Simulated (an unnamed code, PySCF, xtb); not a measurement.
Reaction R1 → 3 P1, each structure at its B3LYP-D3(BJ)/def2-TZVP stationary point, reached from a drawn start (curvature not checked).
P1: H2O (SMILES O), charge 0, multiplicity 1.
R1, H6O3 (SMILES O.O.O) (charge 0, multiplicity 1):
```xyz
9

O      1.605    -0.070    -0.042
H      0.991     0.690    -0.090
H      2.197     0.107     0.695
O     -0.736     1.422    -0.121
H     -1.094     0.512    -0.095
H     -1.078     1.823    -0.926
O     -0.868    -1.348    -0.073
H      0.100    -1.222    -0.012
H     -1.118    -1.914     0.663
```

| level | reaction energy (kJ/mol) | minus MP2/CBS(aug-cc-pVTZ, aug-cc-pVQZ) + ΔCCSD(T)/aug-cc-pVTZ |
|---|---|---|
| GFN1-xTB | 61.4 | -5.2 |
| HF/aug-cc-pVDZ | 42.0 | -24.6 |
| PBE/def2-TZVPPD | 67.2 | 0.6 |
| revPBE-D3(BJ)/def2-TZVPPD | 58.8 | -7.8 |
| revPBE-D4/def2-TZVPPD | 60.9 | -5.7 |
| B3LYP-D3(BJ)/def2-TZVPPD | 68.2 | 1.6 |
| PBE0/def2-TZVPPD | 65.1 | -1.5 |
| BHLYP-D3(BJ)/def2-TZVPPD | 69.1 | 2.5 |
| B2PLYP-D4/def2-TZVPPD | 66.2 | -0.4 |
| MP2/aug-cc-pVDZ | 68.0 | 1.4 |
| SCS-MP2/aug-cc-pVDZ | 61.6 | -5.0 |
| SCS-MP2/aug-cc-pVQZ | 59.9 | -6.7 |
| CCSD/aug-cc-pVTZ | 63.1 | -3.5 |
| MP2/CBS(aug-cc-pVTZ, aug-cc-pVQZ) + ΔCCSD(T)/aug-cc-pVTZ | 66.6 | 0.0 |

 The comparison column counts from a level with limits of its own.

P less R. No zero-point or thermal terms. One arrangement of each flexible species, with no search for the lowest. No counterpoise correction.

Cores are frozen in the correlated methods. CBS(a, b) extrapolates the correlation energy as X⁻³ and adds the Hartree–Fock energy of set b.

The values were computed with the unnamed code; PySCF for the D3/D4 terms; xtb for the GFN methods. All values are computed, each at the level named.
